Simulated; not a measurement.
Input:

Input:
```yaml
crystal:
  periodic: [false, false, false]
  atoms:
    - {symbol: Bi, position_ang: [0.02628132, 0.00366669, 0.85697952]}
    - {symbol: F, position_ang: [-1.32319271, -1.00658229, -0.25997504]}
    - {symbol: F, position_ang: [-0.18319661, 1.68670343, -0.24435623]}
    - {symbol: F, position_ang: [1.57959790, -0.64658114, -0.26274224]}
basis:
  gaussian:
    orbitals: def2-TZVP
hamiltonian:
  xc: b3lyp
  dispersion: d3bj
relax: {f_tol: 0.002, max_steps: 150}
```

**Question.** Predict the final energy.

**Answer.** -514.47516 Eh (B3LYP-D3(BJ)/def2-TZVP). The basis has 143 functions.
